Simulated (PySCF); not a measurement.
Isomers of CH5NOSi, mass 75.014 u with the commonest isotopes. Method used: PBE0-D3(BJ)/def2-SVP geometry optimisation, gas phase in PySCF. One conformer each, none proved a minimum here; rigid rotors.

**Question.** Order these by rotational constant B, largest first.
A. `NC(=O)[SiH3]`
B. `[NH2:1][SiH2:2][CH:3]=[O:4]` with H–N1–Si2–C3 -141° and 75°, N1–Si2–C3–O4 -163°
C. `[CH2:1]=[N:2][SiH2:3][OH:4]` with C1–N2–Si3–O4 124°, N2–Si3–O4–H 53°
D. `[O:1]=[CH:2][NH:3][SiH3:4]` with O1–C2–N3–Si4 0°

**Answer.** A (4328 MHz), D (4043 MHz), C (3481 MHz), B (3026 MHz).

**Question.** Order these by rotational constant C, smallest first.
A. `C([SiH3])(N)=O`
B. `[NH2:1][SiH2:2][CH:3]=[O:4]` with H–N1–Si2–C3 -141° and 75°, N1–Si2–C3–O4 -163°
C. `[O:1]=[CH:2][NH:3][SiH3:4]` with O1–C2–N3–Si4 0°

**Answer.** B (2738 MHz), A (3154 MHz), C (3270 MHz).

**Question.** Order these by out-of-plane moment Σ m c² = (Ia + Ib − Ic)/2, smallest first.
A. `[NH2:1][SiH2:2][CH:3]=[O:4]` with H–N1–Si2–C3 -141° and 75°, N1–Si2–C3–O4 -163°
B. `[CH2:1]=[N:2][SiH2:3][OH:4]` with C1–N2–Si3–O4 124°, N2–Si3–O4–H 53°
C. `NC(=O)[SiH3]`

**Answer.** C (3.01 u·Å²), A (4.66 u·Å²), B (8.06 u·Å²).

```csv
SMILES,point group,Ia (u·Å²),Ib (u·Å²),Ic (u·Å²),κ,μa (D),μb (D),μc (D)
NC(=O)[SiH3],–,49.50,116.78,160.25,-0.67,0.01,3.50,0.01
C=N[SiH2]O,C1,29.26,145.19,158.32,-0.96,1.11,0.09,0.16
N[SiH2]C=O,C1,26.88,166.99,184.55,-0.96,3.43,0.86,0.16
O=CN[SiH3],Cs,35.59,125.00,154.54,-0.86,1.27,3.12,0.00
```

Timing: 4 timed runs behind this (PBE0-D3(BJ)/def2-SVP geometry optimisation; inputs of 9 atoms) took 13 to 35 s of wall time each, on one thread of Arm Neoverse V1 or Intel Xeon Platinum 8488C (where recorded). Some hosts were shared with other jobs, which can slow a run.
